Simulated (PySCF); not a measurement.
Input for PySCF:
```python
from pyscf import gto, scf, solvent

mol = gto.Mole()
mol.atom = '''
    C    -2.150147   -0.550855   -0.734403
    C    -1.074040   -0.499828    0.035761
    F    -1.027936   -1.139241    1.217554
    C     0.162042    0.252535   -0.322443
    O     0.281420    0.878372   -1.345647
    O     1.097862    0.146329    0.615876
    C     2.316468    0.830112    0.366038
    H    -2.147640   -0.026235   -1.671736
    H    -3.026730   -1.103142   -0.447157
    H     2.942293    0.661779    1.238241
    H     2.793819    0.434918   -0.532996
    H     2.129491    1.896462    0.224112
'''
mol.basis = '6-31g'
mol.charge = 0
mol.spin = 0
mol.verbose = 4
mol.build()

mf = scf.RHF(mol)
mf = mf.PCM()
mf.with_solvent.method = 'IEF-PCM'
mf.with_solvent.eps = 7.4257
mf.with_solvent.r_probe = 0.5
mf.kernel()
mf.analyze()
```

Q: Give the HOMO-LUMO gap at the level HF/6-31G, IEF-PCM(tetrahydrofuran) run with PySCF.

A: 13.24 eV

Q: What is the computed total energy (HF/6-31G, IEF-PCM(tetrahydrofuran))?

A: -403.3562 Eh

Q: Give the nuclear repulsion energy at the level HF/6-31G, IEF-PCM(tetrahydrofuran).

A: 302.6914 Eh

Q: Estimate the HOMO energy that HF/6-31G, IEF-PCM(tetrahydrofuran) returns for this input.

A: -10.93 eV
